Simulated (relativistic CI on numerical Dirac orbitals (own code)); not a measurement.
Radial Dirac CI calculation of Ga17+.

Command:

```sh
python run_levels.py task.json out
```

Input:

```
atom Ga  Z=31  charge=17  electrons=14
nucleus A=69  rms_radius_fm=3.9973
hamiltonian dirac-coulomb  breit=on  qed=on  c_scale=1
orbitals kli  potential=per-configuration
slater_scale 0.5
correlation none
mixing on
grid step=0.04 r_max=5.9
scf mixing=0.4 start=thomas-fermi max_iterations=150 tolerance=2e-08 node_fill=0.05
configurations
  [Ne] 3s2 3p2
  [Ne] 3s 3p3
  [Ne] 3s2 3p 3d
  [Ne] 3p4
  [Ne] 3s2 3d2
end
```

Output:

```
SCF 1: [Ne] 3s2 3p2
 iter      energy (Ha)   residual   last orbital (Ha)
    1     -1773.178518   2.43e+00    -19.88343
    2     -1785.977207   1.29e+00    -21.49444
    3     -1789.991540   5.33e-02    -23.19252
    4     -1789.998166   3.05e-02    -23.26691
    5     -1790.001474   5.73e-04    -23.21477
    6     -1790.001470   3.63e-04    -23.21540
    7     -1790.001473   1.95e-05    -23.21677
    8     -1790.001473   4.97e-07    -23.21673
    9     -1790.001473   9.82e-08    -23.21672
   10     -1790.001473   1.72e-08    -23.21672
SCF 2: [Ne] 3s 3p3
 iter      energy (Ha)   residual   last orbital (Ha)
    1     -1771.438337   2.41e+00    -19.88343
    2     -1784.097755   1.28e+00    -21.45565
    3     -1788.073440   5.40e-02    -23.08587
    4     -1788.082425   2.91e-02    -23.14389
    5     -1788.085169   5.50e-04    -23.09134
    6     -1788.085189   3.18e-04    -23.09287
    7     -1788.085178   1.34e-05    -23.09340
    8     -1788.085178   1.67e-07    -23.09337
    9     -1788.085178   9.33e-08    -23.09337
   10     -1788.085178   1.10e-10    -23.09337
SCF 3: [Ne] 3s2 3p 3d
 iter      energy (Ha)   residual   last orbital (Ha)
    1     -1769.802429   2.42e+00    -18.05286
    2     -1783.074218   1.28e+00    -19.18107
    3     -1787.241376   5.17e-02    -20.56541
    4     -1787.248631   2.83e-02    -20.59637
    5     -1787.251350   1.67e-03    -20.54457
    6     -1787.251451   6.84e-05    -20.54234
    7     -1787.251446   2.55e-05    -20.54231
    8     -1787.251446   5.87e-07    -20.54225
      ... 11 steps not shown
SCF 5: [Ne] 3s2 3d2
 iter      energy (Ha)   residual   last orbital (Ha)
    1     -1766.335565   2.41e+00    -18.05286
    2     -1780.074096   1.27e+00    -19.13686
    3     -1784.389165   4.96e-02    -20.44784
    4     -1784.396669   2.75e-02    -20.45720
    5     -1784.399403   1.71e-03    -20.40610
    6     -1784.399491   6.25e-05    -20.40496
    7     -1784.399489   3.29e-05    -20.40476
    8     -1784.399491   7.41e-07    -20.40468
    9     -1784.399491   3.28e-07    -20.40468
   10     -1784.399491   6.53e-10    -20.40468
orbital energies (Ha): 1s -400.3549  2s -70.4756  2p1/2 -65.3340  2p3/2 -64.2968  3s -25.1305  3p1/2 -23.4333  3p3/2 -23.2167
configuration averages (Ha): Dirac-Coulomb, Breit, QED
  3s2 3p2                      -1790.001473    0.814710    0.576932
  3s 3p3                       -1788.085178    0.816365    0.570995
  3s2 3p 3d                    -1787.251446    0.807304    0.576769
  3p4                          -1785.875094    0.818219    0.565080
  3s2 3d2                      -1784.399491    0.800170    0.576605
levels: no., configuration, term, J, E (cm-1), weight
   1 3s2 3p2                3P   0                0.0  0.83
   2 3s2 3p2                3P   1            34394.6  1.00
   3 3s2 3p2                3P   2            46222.2  0.58
   4 3s2 3p2                1D   2            89751.2  0.58
   5 3s2 3p2                1S   0           115320.1  0.82
   6 3s 3p3                 5S*  2           380290.4  0.88
   7 3s 3p3                 3D*  1           435474.1  0.71
   8 3s 3p3                 3D*  2           439616.5  0.70
   9 3s 3p3                 3D*  3           452809.6  0.96
  10 3s 3p3                 3P*  0           478964.5  0.97
  11 3s 3p3                 3P*  1           484500.6  0.73
  12 3s 3p3                 3P*  2           490929.1  0.48
  13 3s 3p3                 3S*  1           532711.1  0.58
  14 3s 3p3                 1D*  2           532798.3  0.64
lowest total energy -1788.897232 Ha
end: converged
```

Against the reference input this run has: grid step 0.04, Slater scale 0.5, start potential thomas-fermi. The reference run ends at -1788.961270 Ha with Breit and QED terms.
